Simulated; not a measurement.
Reactions of CH$_{7}$BSiZn, SMILES `C[SiH2][BH][ZnH]`.

Computed with an electronic-structure code on PBE0-D4/def2-TZVP structures; ΔE is electronic, products minus reactants. CCSD(T)/CBS adds triple-zeta CCSD(T) − MP2 to the extrapolated MP2 energy (def2 sets, frozen cores). This one scheme is used for every species. DFT in def2-TZVPP. def2 core potentials past Kr. For Br, Ga, In outer-core shells are correlated without core-valence functions, which leaves a few kJ/mol of doubt a bond. Scalar relativity is left out up to krypton. One conformer a species, not always the lowest.

| reaction | CCSD(T)/CBS(def2) (kJ/mol) |
| --- | --- |
| `C[SiH2][BH][ZnH]` + `Cl[SiH]1N[SiH2]1` → `[ZnH][SiH]1N[SiH2]1` + `C[SiH2]BCl` | ? |
| `C[SiH2][BH][ZnH]` + H–F → `[F][ZnH]` + `B[SiH2]C` | -99 |
| `C[SiH2][BH][ZnH]` + `N=CO` → `O/C=[N]/[ZnH]` + `B[SiH2]C` | -40 |
| `C[SiH2][BH][ZnH]` + `[CH3][Al]1[CH2][SiH2]1` → `C[SiH2][Al]1[CH2][SiH2]1` + `C[BH][ZnH]` | -20 |
| `C[SiH2][BH][ZnH]` + `OCF` → `FC[O][ZnH]` + `B[SiH2]C` | ? |
| `C[SiH2][BH][ZnH]` + `[Cl][GaH2]` → `Cl[BH][ZnH]` + `C[SiH2][GaH2]` | 8 |
| `C[SiH2][BH][ZnH]` + `ClCBr` → `C[SiH2]CBr` + `Cl[BH][ZnH]` | -188 |
| `C[SiH2][BH][ZnH]` + `[NH2][AlH2]` → `C[SiH2]B[NH][AlH2]` + `[ZnH2]` | -129 |
| `C[SiH2][BH][ZnH]` + `[AlH2][NH]CS` → `S[CH2][ZnH]` + `C[SiH2]B[NH][AlH2]` | -187 |
| `C[SiH2][BH][ZnH]` + `[OH][InH][OH]` → `[OH][InH][ZnH]` + `C[SiH2]BO` | ? |

**Question.** Fill in the missing values. (An estimate is asked.)

**Answer.** The calculation gave: `C[SiH2][BH][ZnH]` + `Cl[SiH]1N[SiH2]1` → `[ZnH][SiH]1N[SiH2]1` + `C[SiH2]BCl`: -33.1 kJ/mol; `C[SiH2][BH][ZnH]` + `OCF` → `FC[O][ZnH]` + `B[SiH2]C`: -78.8 kJ/mol; `C[SiH2][BH][ZnH]` + `[OH][InH][OH]` → `[OH][InH][ZnH]` + `C[SiH2]BO`: -189.3 kJ/mol.

Largest T1 diagnostic: 0.018, for `[F][ZnH]`.

Wall times of runs on species here (2 to 14 atoms): PBE0-D4/def2-TZVPP single point (27 runs), 0.15 to 7 s each; PBE0-D4/def2-TZVP relaxation (27 runs), 0.76 s to 2.5 min each; CCSD(T)/def2-TZVPP single point (17 runs), 0.25 s to 15 min each; PBE0-D4/def2-TZVP vibrational analysis (23 runs), 1.2 s to 3.7 min each. They ran on 2 to 4 threads of various AMD EPYC, Arm Neoverse and Intel Xeon processors (where recorded). Some hosts were shared, and the program was a development build.
